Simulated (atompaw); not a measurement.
**Plane-wave convergence, PAW (atompaw) potential for beryllium (Be)**

| Quantity | Value |
| --- | --- |
| Element | beryllium (Be) |
| Generator | atompaw 4.2.0.5 |
| Type | PAW |
| Functional | PBE |
| Relativity | non-relativistic |
| Frozen core | none |
| Valence charge | 4 |
| Reference configuration | 1s2 2s1 2p0 (charge +1) |
| Partial waves | 1s (bound): rc 0.40 bohr; 2s (bound): rc 3.00 bohr; 2p (bound, empty): rc 3.00 bohr; 2p channel at 0.9 Ry: rc 3.00 bohr |
| Local potential | troulliermartins scheme with l = 2 at 0 Ry, radius 2.95 bohr |
| Core correction | none |
| Augmentation charge | sinc compensation charge, radius 2.95 bohr; PAW radius 3.00 bohr; waves and projectors: custom rrkj vanderbiltortho |

The pseudo-atom Hamiltonian at the reference potential is diagonalised in spherical Bessel functions j_l(qr) that vanish at 20 bohr, with q² up to the cutoff. All-electron valence levels (Ry): 1s -8.6558, 2s -1.0068, 2p -0.7186.

Question: How do the lowest levels (Ry) of each channel move with the cutoff, and are there ghosts?

Answer:

| cutoff (Ry) | s #1 | s #2 | p #1 | p #2 | d #1 | d #2 | f #1 | f #2 | Σ f·Δε (mRy) |
| --- | --- | --- | --- | --- | --- | --- | --- | --- | --- |
| 8 | -1.0068 | -0.3225 | -0.7183 | -0.1994 | -0.1734 | -0.0578 | -0.0493 | 0.0516 | 15298.1 |
| 25 | -3.9359 | -1.0068 | -0.7186 | -0.2030 | -0.1735 | -0.0578 | -0.0493 | 0.0516 | 9440.0 |
| 50 | -6.6716 | -1.0068 | -0.7186 | -0.2030 | -0.1735 | -0.0578 | -0.0493 | 0.0516 | 3968.4 |
| 100 | -8.1360 | -1.0068 | -0.7186 | -0.2030 | -0.1735 | -0.0578 | -0.0493 | 0.0516 | 1039.8 |
| 180 | -8.5900 | -1.0068 | -0.7186 | -0.2030 | -0.1735 | -0.0578 | -0.0493 | 0.0516 | 131.7 |
| 400 | -8.6559 | -1.0068 | -0.7186 | -0.2030 | -0.1735 | -0.0578 | -0.0493 | 0.0516 | 0.0 |

Result: no extra level below or beside the all-electron valence levels (s, p, d, f tested); 10 mRy is reached at 300 Ry and 1 mRy at over 300 Ry.

Time and hardware: the atompaw run behind this took 0.37 s of wall time on one thread (processor not recorded).
